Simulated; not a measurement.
Calculated with an electronic-structure code (gas phase, PBE0-D4/def2-TZVP geometries, no zero-point term in ΔE). CCSD(T)/CBS adds triple-zeta CCSD(T) − MP2 to the extrapolated MP2 energy (def2 sets, frozen cores). This one scheme is used for every species. DFT in def2-TZVPP. For Ge outer-core shells are correlated without core-valence functions, which leaves a few kJ/mol of doubt a bond. Scalar relativity is left out up to krypton. Each species was taken in one conformer, which may not be the lowest.

Consider the redistribution: `CB(S)S` + `[F][Al]([Cl])[GeH3]` → `SB(S)Cl` + `[CH3][Al]([F])[GeH3]`.

(1) Is it downhill or uphill in electronic energy at CCSD(T)/CBS, and by how much? (An estimate is asked.)

(2) What do these levels give: r2SCAN-D4, ωB97X-V, r2SCAN, HF/def2-TZVPP, MP2/def2-TZVPP, MP2/def2-QZVPP? (An estimate is asked.)

Largest T1 diagnostic among the species: 0.013.

## Answers

(1) Computed: Uphill: ΔE = +1.00 eV.

(2) The calculation gave: r2SCAN-D4 0.97, ωB97X-V 0.99, r2SCAN 0.97, HF/def2-TZVPP 1.15, MP2/def2-TZVPP 0.98, MP2/def2-QZVPP 0.99 eV.

In def2-TZVPP, CCSD(T) changes the Hartree–Fock value by −0.16 eV (the triples alone add −0.03 eV) and MP2 changes it by −0.17 eV. From PBE to PBE0 (25 % exact exchange), in def2-TZVPP and without D4, ΔE moves by +0.06 eV.

Wall-clock times of runs on species here (6 to 10 atoms): PBE0-D4/def2-TZVPP single point (4 runs), 1.8 to 4.1 s each on 2 to 4 threads; PBE0-D4/def2-TZVP vibrational analysis (3 runs), 47 to 93 s each on 2 to 4 threads, plus one NVIDIA H100 GPU for one of the runs. They ran on various AMD EPYC and Arm Neoverse processors. The hosts and some GPUs were shared with other jobs. The program was a development build.
